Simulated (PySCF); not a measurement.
The first ionisation energy along the 6p block

Calculated with PySCF 2.14 from differences of total energies of unrestricted determinants, without spin-orbit coupling. Values in eV. The last column holds reference values (NIST; (s) semi-empirical, (t) theoretical, else measured). Unmarked ones compare directly (S terms, centres of terms, or small fine structure); those marked * lie between the lowest fine-structure levels and include a spin-orbit shift.

```csv
element,configurations,LDA,PBE,PBE0,r2SCAN,MP2 (valence and next inner shell),CCSD (valence),reference
"Tl (aug-cc-pwCVTZ-PP with ECP60MDF, ECP)",[Xe] 4f14 5d10 6s2 6p1 → [Xe] 4f14 5d10 6s2,5.583,5.427,5.443,5.509,5.314,5.236,5.464
"Pb (aug-cc-pwCVTZ-PP with ECP60MDF, ECP)",[Xe] 4f14 5d10 6s2 6p2 → [Xe] 4f14 5d10 6s2 6p1,7.158,6.978,7.014,7.096,6.997,6.867,7.417 *
"Po (aug-cc-pwCVTZ-PP with ECP60MDF, ECP)",[Xe] 4f14 5d10 6s2 6p4 → [Xe] 4f14 5d10 6s2 6p3,8.615,8.314,8.292,8.260,8.077,8.042,8.418 *
"At (aug-cc-pwCVTZ-PP with ECP60MDF, ECP)",[Xe] 4f14 5d10 6s2 6p5 → [Xe] 4f14 5d10 6s2 6p4,10.259,9.949,9.959,9.925,9.885,9.732,9.318 *
"Rn (aug-cc-pwCVTZ-PP with ECP60MDF, ECP)",[Rn] → [Xe] 4f14 5d10 6s2 6p5,11.912,11.604,11.657,11.659,11.730,11.458,10.748 *
```

Question: Fill in the row of Bi (aug-cc-pwCVTZ-PP with ECP60MDF, ECP) ([Xe] 4f14 5d10 6s2 6p3 → [Xe] 4f14 5d10 6s2 6p2).

Answer: LDA 8.749; PBE 8.564; PBE0 8.634; r2SCAN 8.757; MP2 (valence and next inner shell) 8.743; CCSD (valence) 8.567; reference 7.286 * (eV).

For Pb, Bi, Po, At a determinant mixes LS terms or the coupling is close to jj, so these rows are model values.

"Valence" correlates the outer s and p shells and, in groups 3 to 12 and the f block, the outer d or f shell, open or full, or the next shell where the ion has no valence electron left; the wider scheme adds the next inner shell.
